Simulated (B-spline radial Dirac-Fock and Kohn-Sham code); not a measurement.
**1s emission of No⁷⁺**

System: the No⁷⁺ ion, 1s2 2s2 2p6 3s2 3p6 3d10 4s2 4p6 4d10 4f14 5s2 5p6 5d10 5f9 6s2 6p6.

The run's input, task.json:

```json
{"items": [{
  "Z": 102,
  "q": 7,
  "cfg": [[1, 0, 2], [2, 0, 2], [2, 1, 6], [3, 0, 2], [3, 1, 6], [3, 2, 10], [4, 0, 2], [4, 1, 6], [4, 2, 10], [4, 3, 14], [5, 0, 2], [5, 1, 6], [5, 2, 10], [5, 3, 9], [6, 0, 2], [6, 1, 6]],
  "A": 259,
  "rrms": 5.8989,
  "do": ["binding", "quiet", "decay"],
  "holes": ["K", "L1", "L2", "L3", "M1", "M2", "M3", "M4", "M5", "N1", "N2", "N3", "N4", "N5", "N6", "N7"]
}]}
```

Launch: `python xray_run.py task.json out`

Level of theory: one-electron (LDA, Dirac) transition rates at Dirac-Fock energies; a radial finite-basis atomic code.

```csv
line,multipole,energy (eV),rate (s⁻¹),share (%)
K-L1,M1,119966.8,5.33e+14,0.256
K-L2,E1,120942.1,6.36e+16,30.6
K-L3,E1,127347.2,9.64e+16,46.4
K-M1,M1,141511.5,1.73e+14,0.0830
K-M2,E1,141957.1,1.12e+16,5.36
K-M3,E1,143483.8,2.26e+16,10.9
K-M4,E2,144165.5,4.94e+14,0.238
K-M5,E2,144450.9,5.27e+14,0.253
K-N1,M1,147093.2,5.24e+13,0.0252
K-N2,E1,147301.4,2.87e+15,1.38
K-N3,E1,147723.1,6.17e+15,2.97
K-N4,E2,148048.1,1.57e+14,0.0754
K-N5,E2,148122.1,1.68e+14,0.0810
K-O2,E1,148794.0,7.66e+14,0.368
K-O3,E1,148904.4,1.65e+15,0.794
K-O4,E2,149037.4,3.85e+13,0.0185
K-O5,E2,149054.2,4.11e+13,0.0197
K-P2,E1,149180.5,1.66e+14,0.0796
K-P3,E1,149204.4,3.49e+14,0.168
```

The listed lines hold 100.0 % of the radiative rate. The radiative width is 137 eV in the length form and 140 eV in the velocity form; the two differ because the transition energies are not eigenvalue differences of the potential that gave the orbitals. Kα2/Kα1 is 0.660 and Kβ/Kα is 0.296.

Values without a named source are computed, but for edge energies of neutral atoms, which are taken from tables.
